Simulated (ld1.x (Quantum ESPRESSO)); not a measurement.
**Scattering properties, ultrasoft potential for titanium**

| Property | Result |
| --- | --- |
| Element | Ti (Z = 22) |
| Generator | ld1.x (Quantum ESPRESSO) 7.5 |
| Type | ultrasoft |
| Functional | LDA (PZ) |
| Relativity | scalar-relativistic |
| Frozen core | [Ne] |
| Valence charge | 12 |
| Reference configuration | 3s2 3p6 3d2 4s1 4p0 (charge +1) |
| Partial waves | 3s (bound): rcut 1.45, rcutus 1.60 bohr; 4s (bound): rcut 1.45, rcutus 1.60 bohr; 3p (bound): rcut 1.55, rcutus 2.10 bohr; 4p (bound, empty): rcut 1.55, rcutus 2.10 bohr; 3d (bound): rcut 1.00, rcutus 1.30 bohr; 3d channel at -0.1 Ry: rcut 1.00, rcutus 1.30 bohr |
| Local potential | all-electron potential smoothed inside 1.10 bohr (lloc = -1) |
| Core correction | none |
| Augmentation charge | built from norm-conserving waves at rcut, not smoothed further |

The phase is arctan(r·u′/u) with u = r·R(r), unwrapped; energies in Ry, scanned from -7 to 5 Ry. A pole is an energy at which the radial function vanishes at the test radius. The pseudo phase is shifted by a multiple of π to meet the all-electron one at the reference energy, and phase errors are pseudo minus all-electron; the curves can meet again beyond the range given. Levels narrower than the energy grid can be missing from the lists of poles.

```
channel  radius (bohr)  reference energy (Ry)  poles, all-electron  poles, pseudo  unbroken range about the reference energy with phases within 0.05 rad  phase error 1 Ry above the reference energy (rad)
      s           2.29                  -0.78          -5.03, 3.55   -5.10, -2.65                                       not even at the reference energy                                             +1.354
      p           2.29                  -0.50          -3.22, 4.57    -3.28, 1.31                                       not even at the reference energy                                             -0.045
      d           2.29                  -0.86                -0.38          -0.46                                       not even at the reference energy                                             -0.018
```

A Bessel basis up to 400 Ry misses an occupied level by 2.49 Ry, so cutoffs and ghosts were not judged. Its overlap operator is not positive definite in a basis up to 400 Ry (lowest eigenvalue p -1.43), so the file is unfit for use: the generalised eigenproblem breaks down once the basis is large enough, and its test numbers describe a broken file. The potential misses its own reference levels by up to 1.6 eV, so it is not fit for use.

Phases in the d channel:

```csv
E (Ry),all-electron,pseudo
-7.00,1.398,1.398
-6.74,1.395,1.394
-6.48,1.391,1.390
-6.22,1.387,1.386
-5.96,1.382,1.381
-5.70,1.377,1.376
-5.44,1.372,1.371
-5.18,1.367,1.365
-4.92,1.360,1.359
-4.66,1.353,1.352
-4.40,1.346,1.344
-4.14,1.337,1.335
-3.88,1.328,1.325
-3.62,1.317,1.314
-3.36,1.304,1.301
-3.10,1.288,1.285
-2.84,1.270,1.265
-2.58,1.247,1.240
-2.32,1.216,1.208
-2.06,1.174,1.161
-1.80,1.109,1.087
-1.54,0.992,0.947
-1.28,0.719,0.581
-1.02,-0.174,-0.531
-0.76,-1.179,-1.302
-0.50,-1.498,-1.546
-0.24,-1.636,-1.663
0.02,-1.721,-1.740
0.28,-1.787,-1.804
0.54,-1.850,-1.867
0.80,-1.917,-1.937
1.06,-1.998,-2.023
1.32,-2.107,-2.140
1.58,-2.264,-2.316
1.84,-2.514,-2.595
2.10,-2.908,-3.026
2.36,-3.410,-3.525
2.62,-3.834,-3.910
2.88,-4.105,-4.151
3.14,-4.272,-4.301
3.40,-4.381,-4.400
3.66,-4.458,-4.471
3.92,-4.514,-4.524
4.18,-4.557,-4.564
4.44,-4.592,-4.598
4.70,-4.621,-4.625
4.96,-4.646,-4.649
```

Cost: the calculation behind this took 1.1 s (wall time) on one thread (processor not recorded).
